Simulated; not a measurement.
Reactions of ClH$_{5}$OSSi$_{2}$ (`O[Si]([SiH3])(S)Cl`).

Isolated molecules relaxed with PBE0-D4/def2-TZVP; ΔE leaves out vibrations. CBS: MP2 limit from def2 TZ/QZ plus the TZ coupled-cluster correction, frozen cores. This one scheme is used for every species. DFT in def2-TZVPP. Elements past krypton have def2 core potentials. For Ga, Hf, I, In outer-core shells are correlated without core-valence functions, which leaves a few kJ/mol of doubt a bond. Scalar relativity is left out up to krypton. One conformer a species, not always the lowest. Close contacts that the SMILES don't draw, and that count in the energies: Cl···B 2.33 Å in `B[Si](O)([SiH3])Cl`.

| reaction | CCSD(T)/CBS(def2) (eV) |
| --- | --- |
| `O[Si]([SiH3])(S)Cl` + `CN(C)B[SiH3]` → `CN([SiH3])B[SiH3]` + `C[Si](O)(S)Cl` | -1.17 |
| `O[Si]([SiH3])(S)Cl` + `C[O][In]([CH3])[NH2]` → `[CH3][In]([NH2])[O][SiH3]` + `C[Si](O)(S)Cl` | ? |
| `O[Si]([SiH3])(S)Cl` → `O[SiH2]S[SiH2]Cl` | -0.60 |
| `O[Si]([SiH3])(S)Cl` + `[BH2][Ga]([OH])[F]` → `B[Si](O)([SiH3])Cl` + `[OH][Ga]([F])[SH]` | ? |
| `O[Si]([SiH3])(S)Cl` + H₂S → `O[Si](S)(S)Cl` + SiH₄ | -0.68 |
| `O[Si]([SiH3])(S)Cl` + `[OH][InH2]` → `[SiH3][O][InH2]` + `O[SiH](S)Cl` | -1.12 |
| `O[Si]([SiH3])(S)Cl` + `[AlH2][CH2][SiH3]` → `O[Si]([SiH3])([SiH3])S` + `[AlH2][CH2]Cl` | 2.01 |
| `O[Si]([SiH3])(S)Cl` + SiH₄ → `O[Si]([SiH3])([SiH3])Cl` + H₂S | ? |
| `O[Si]([SiH3])(S)Cl` + `O=C([SiH3])S` → `O=C([SiH3])S[SiH3]` + `O[SiH](S)Cl` | -0.65 |
| `O[Si]([SiH3])(S)Cl` + `[F][Hf]([F])([F])[I]` → `O[Si](F)([SiH3])S` + `[F][Hf]([F])([Cl])[I]` | -0.28 |

Q: Fill in the missing values. (Best estimate.)

A: Computed: `O[Si]([SiH3])(S)Cl` + `C[O][In]([CH3])[NH2]` → `[CH3][In]([NH2])[O][SiH3]` + `C[Si](O)(S)Cl`: -2.42 eV; `O[Si]([SiH3])(S)Cl` + `[BH2][Ga]([OH])[F]` → `B[Si](O)([SiH3])Cl` + `[OH][Ga]([F])[SH]`: +0.17 eV; `O[Si]([SiH3])(S)Cl` + SiH₄ → `O[Si]([SiH3])([SiH3])Cl` + H₂S: +0.74 eV.

Largest T1 diagnostic: 0.017, for `O=C([SiH3])S`.

Wall-clock times of runs on species here (3 to 15 atoms): PBE0-D4/def2-TZVPP single point (25 runs), 0.25 to 20 s each on 2 to 4 threads, plus one NVIDIA H100 GPU for 2 of the runs; PBE0-D4/def2-TZVP vibrational analysis (16 runs), 2.9 s to 3.5 min each on 2 to 4 threads, plus one NVIDIA H100 GPU for 3 of the runs. They ran on various AMD EPYC, Arm Neoverse and Intel Xeon processors (where recorded). Some hosts and some GPUs were shared, so the times are rough. The program was a development build.
